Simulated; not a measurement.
Polarisability of neutral polonium, [Hg] 6p4, at imaginary frequency. All-electron calculation, scalar-relativistic Kohn-Sham, PBE, spin-polarised, spherical densities, finite nucleus; open shells are filled with parallel spins first (spin-orbit coupling, left out, can overturn this in heavy ions); Fermi nuclear charge, rms radius 5.5628 fm. Program: a radial shooting solver on a logarithmic mesh with Libxc functionals. Response by self-consistent Sternheimer equations with the Hartree and adiabatic LDA kernel, the relativistic mass of each level held fixed and spin-orbit coupling left out.

| w (hartree) | alpha1(iw) (bohr^3) |
|---|---|
| 0.00266 | 49.41 |
| 0.0143 | 49.28 |
| 0.0360 | 48.57 |
| 0.0697 | 46.46 |
| 0.118 | 42.09 |
| 0.186 | 35.35 |
| 0.280 | 27.28 |
| 0.413 | 19.40 |
| 0.605 | 12.85 |
| 0.892 | 8.025 |
| 1.35 | 4.770 |
| 2.12 | 2.649 |
| 3.59 | 1.276 |
| 6.94 | 0.4678 |
| 17.5 | 0.1086 |

Static values: alpha1 = 49.41 bohr^3 (7.322 angstrom^3; uncoupled 77.22). Recommended static value: 44 bohr^3 (Schwerdtfeger and Nagle, 2023 table).

Cost: the calculation behind this took 2.3 s of wall time on one thread (processor not recorded).
